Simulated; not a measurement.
Total energies of cis-PdBr2(CNMe)2 (C4H6Br2N2Pd) from the program at PBE0-D4/def2-TZVP, gas phase (1 Eh = 27.2114 eV = 2625.5 kJ/mol). The reference geometry is relaxed at PBE0-D4/def2-SVP.

| atom | x (Å) | y (Å) | z (Å) |
| --- | --- | --- | --- |
| Pd1 | 1.384 | -0.877 | 0.360 |
| Br2 | 1.877 | -3.272 | 0.311 |
| Br3 | 3.614 | -0.215 | 1.116 |
| C4 | 1.071 | 1.027 | 0.419 |
| N5 | 0.947 | 2.182 | 0.472 |
| C6 | 0.965 | 3.583 | 0.589 |
| H7 | 1.968 | 3.910 | 0.897 |
| H8 | 0.232 | 3.907 | 1.341 |
| H9 | 0.714 | 4.044 | -0.377 |
| C10 | -0.352 | -1.478 | -0.232 |
| N11 | -1.375 | -1.906 | -0.584 |
| C12 | -2.532 | -2.589 | -0.996 |
| H13 | -2.318 | -3.667 | -1.047 |
| H14 | -2.845 | -2.235 | -1.989 |
| H15 | -3.348 | -2.415 | -0.280 |

| state | geometry | energy (Eh) |
| --- | --- | --- |
| charge 0 singlet | reference | -5541.01399 |
| charge 1 doublet | reference | -5540.71251 |
| charge 1 doublet | relaxed at PBE0-D4/def2-SVP | -5540.73494 |
| charge 0 triplet | relaxed at PBE0-D4/def2-SVP | -5540.95345 |
| free Pd atom (singlet) | – | -127.85727 |
| free Br atom (doublet) | – | -2573.81189 |
| free C atom (triplet) | – | -37.80537 |
| free N atom (quartet) | – | -54.54382 |
| free H atom (doublet) | – | -0.50104 |

In the def2 sets Pd takes a core potential; there is no spin–orbit coupling.

Problem. Work out the vertical ionisation energy to the doublet.

Solution. E(charge 1 doublet) − E(charge 0 singlet) = -5540.71251 − (-5541.01399) = 0.30148 Eh = 8.20 eV. For comparison, −ε of the highest occupied level is 6.45 eV at this level, 1.75 eV less.

Problem. How much does the charge 1 doublet relax, and what is the adiabatic ionisation energy?

Solution. Relaxation: -5540.71251 − (-5540.73494) = 0.02243 Eh = 0.61 eV. Adiabatic ionisation energy: 0.27905 Eh = 7.59 eV, without zero-point energy. Bonds change on the way (0 lost, 1 formed), so the relaxed form is another species. In the charge 1 doublet, Br2 and Br3 lie 2.85 Å apart (atoms count from 1), so these atoms are partly bonded to each other.

Problem. Which of the charge 0 states is lowest, and how far above it are the others?

Solution. The singlet. triplet: -5540.95345 − (-5541.01399) = 0.06054 Eh = 158.9 kJ/mol.

Problem. What is the binding energy per atom against free atoms?

Solution. Atoms: 1 × (-127.85727) + 2 × (-2573.81189) + 4 × (-37.80537) + 2 × (-54.54382) + 6 × (-0.50104) = -5538.79641 Eh. Binding: -5538.79641 − (-5541.01399) = 2.21758 Eh = 60.34 eV, or 4.02 eV for each of 15 atoms (no zero-point energy, no counterpoise term).

Timing: 4 timed runs behind this (PBE0-D4/def2-TZVP single point; inputs of 15 atoms) took 12 s to 4.1 min of wall time each, on 4 threads of AMD EPYC 9R45. Launch command: `dft run in.yaml --threads 4 --pin off --events-out ev --progress --plain --max-ram 8704MiB`. The hosts were shared, so the times are rough. The program was a development build.
